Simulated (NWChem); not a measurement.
|  | SMILES | formula | geometry optimised at |
|---|---|---|---|
| A | OB1C=NCO1 | C2H4BNO2 | B3LYP/6-31G* (spherical d) |
| B | N#CCB(O)O | C2H4BNO2 | B3LYP/6-31G* (spherical d) |
| C | CN[Si@H](O)F | CH6FNOSi | B3LYP/6-31G* (spherical d) |
| D | NC[Si@@H](O)F | CH6FNOSi | B3LYP/6-31G* (spherical d) |

Problem. Rank by dipole moment, lowest first, as NWChem gives it at r2SCAN/def2-TZVP. Flexible species stand in one conformer each, which need not be the lowest.

Solution. C (0.88 D), A (1.55 D), D (1.96 D), B (2.95 D)
